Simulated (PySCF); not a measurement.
# [Ac(MeCN)]3+ at several levels of theory

Computed with PySCF 2.14.0 (density fitting, no spin-orbit coupling) at the geometry relaxed with PBE0:

```xyz
7
[Ac(MeCN)]3+ (singlet)
Ac    0.0000    0.0000   -0.3311
N     0.0000    0.0000    2.0211
C    -0.0001    0.0000    3.2021
C    -0.0001    0.0000    4.6117
H    -1.0464    0.0000    4.9885
H     0.5231   -0.9061    4.9885
H     0.5231    0.9061    4.9885
```

| level | basis | state | HOMO (eV) | gap (eV) | charge on Ac1 (e) | population of f-type functions on Ac1 (core shells left out) | dipole about the centre of mass (D) | largest force component (eV/Å) |
| --- | --- | --- | --- | --- | --- | --- | --- | --- |
| PBE0 | Ac Stuttgart RSC 1997 with ECP60, N def2-SVP, C def2-SVP, H def2-SVP | singlet | -23.30 | 6.52 | 2.45 | 0.12 | 6.59 | 0.01 |
| TPSSh | the same | singlet | -22.62 | 5.55 | 2.44 | 0.12 | 6.76 | 0.56 |
| CAM-B3LYP | the same | singlet | -24.57 | 8.48 | 2.45 | 0.12 | 6.27 | 0.73 |

Charges are Mulliken's, which hang on the basis. The relaxation used the grid (50, 194), these runs (75, 302) or, all-electron (x2c bases, spin-free X2C Hamiltonian), (99, 590).

What does PBE0 with Ac Stuttgart RSC 1997 with ECP60, N def2-TZVP, C def2-TZVP, H def2-TZVP give here?

state singlet, HOMO (eV) -23.24, gap (eV) 6.48, charge on Ac1 (e) 2.41, population of f-type functions on Ac1 (core shells left out) 0.12, dipole about the centre of mass (D) 6.67, largest force component (eV/Å) 0.78. Time: 26 s on 4 threads of Arm Neoverse N1, with other jobs on the host, from free ions and atoms.

In the first row's basis the gap widens with exact exchange: 5.6 to 6.5 eV for TPSSh, PBE0 (a fixed share); 8.5 eV for CAM-B3LYP (rising or full at long range).
